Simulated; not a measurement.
Reactions of CH$_{4}$OSSi, SMILES `O[SiH2]C=S`.

Calculated with an electronic-structure code (gas phase, PBE0-D4/def2-TZVP geometries, no zero-point term in ΔE). CCSD(T)/CBS is the MP2 limit (def2-TZVPP, def2-QZVPP) plus CCSD(T) − MP2 in def2-TZVPP, frozen cores. This one scheme is used for every species. DFT in def2-TZVPP. One conformer a species, not always the lowest.

```tsv
reaction	CCSD(T)/CBS(def2) (eV)
`O[SiH2]C=S` + `C[SiH2]Cl` → `C[SiH](Cl)[SiH2]O` + `C=S`	0.21
`O[SiH2]C=S` + `O[SiH](O)S` → `O[SiH2]S[SiH](O)O` + `C=S`	-0.75
`O[SiH2]C=S` + `[SiH3]S` → `O[SiH2]S[SiH3]` + `C=S`	-0.68
`O[SiH2]C=S` + H–F → `F[SiH2]C=S` + H₂O	-0.36
`O[SiH2]C=S` + H₂S → `S=C[SiH2]S` + H₂O	?
`O[SiH2]C=S` + `[SiH3][SiH2]Cl` → `O[SiH2][SiH]([SiH3])Cl` + `C=S`	?
`O[SiH2]C=S` + `N[SiH3]` → `[SiH3]NC=S` + `O[SiH3]`	?
`O[SiH2]C=S` → `OC=S` + `[SiH2]`	3.71
`O[SiH2]C=S` + `N[SiH2]N` → `N[SiH2]N[SiH2]O` + `C=S`	-0.68
`O[SiH2]C=S` + NH₃ → `N[SiH2]C=S` + H₂O	0.48
```

(1) Fill in the missing values. (Best estimate.)

Largest T1 diagnostic: 0.018, for `OC=S`.

## Answers

(1) The calculation gave: `O[SiH2]C=S` + H₂S → `S=C[SiH2]S` + H₂O: +0.37 eV; `O[SiH2]C=S` + `[SiH3][SiH2]Cl` → `O[SiH2][SiH]([SiH3])Cl` + `C=S`: +0.13 eV; `O[SiH2]C=S` + `N[SiH3]` → `[SiH3]NC=S` + `O[SiH3]`: -0.10 eV.

Wall-clock times of runs on species here: PBE0-D4/def2-TZVP vibrational analysis (19 runs), 0.8 s to 2.5 min each. They ran on 2 to 4 threads of various AMD EPYC, Arm Neoverse and Intel Xeon processors (where recorded). Some shared hosts; development build.
